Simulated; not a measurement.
Ts I, 117 electrons, occupied as [Rn] 5f14 6d10 7s2 7p5 (a chosen configuration; the ground configuration is not known).

All-electron calculation, non-relativistic Kohn-Sham, PW91, spin-unpolarised, spherical densities, point nucleus; relativity is left out, which matters for an element this heavy. Program: a radial shooting solver on a logarithmic mesh with Libxc functionals.

Energy parts (Ry):
| part | energy |
|---|---|
| total | -90817.3937 |
| kinetic | 90803.0286 |
| electron-nucleus | -214924.7368 |
| Hartree | 34595.4520 |
| exchange-correlation | -1291.1375 |

Orbitals (lengths in bohr, moments of r in powers of bohr; <r^-3> diverges for s and p1/2):
orbital	occ.	eigenvalue (Ry)	<r^2>	<r^-3>
1s	2	-12163.82	0.0002223	-
2s	2	-2216.932	0.003355	-
2p	6	-2161.511	0.002448	59530
3s	2	-607.6876	0.01951	-
3p	6	-579.1089	0.01760	14160
3d	10	-525.6259	0.01304	2642
4s	2	-177.1087	0.08091	-
4p	6	-162.8322	0.07938	4093
4d	10	-135.9389	0.07469	722.5
4f	14	-97.95159	0.06250	208.5
5s	2	-46.41395	0.2986	-
5p	6	-39.99400	0.3113	1199
5d	10	-28.23116	0.3412	192.7
5f	14	-12.86133	0.4169	44.82
6s	2	-9.05526	1.200	-
6p	6	-6.73687	1.365	269.8
6d	10	-2.90128	1.940	33.14
7s	2	-0.98338	6.801	-
7p	5	-0.47320	9.929	30.03

The highest occupied level is 7p at -6.438 eV. Virial ratio -V/T = 2.00016. The density falls to 0.001 e/bohr^3 at r = 4.98 bohr.

Cost: the calculation behind this needed 0.21 s of wall time on one thread (processor not recorded).
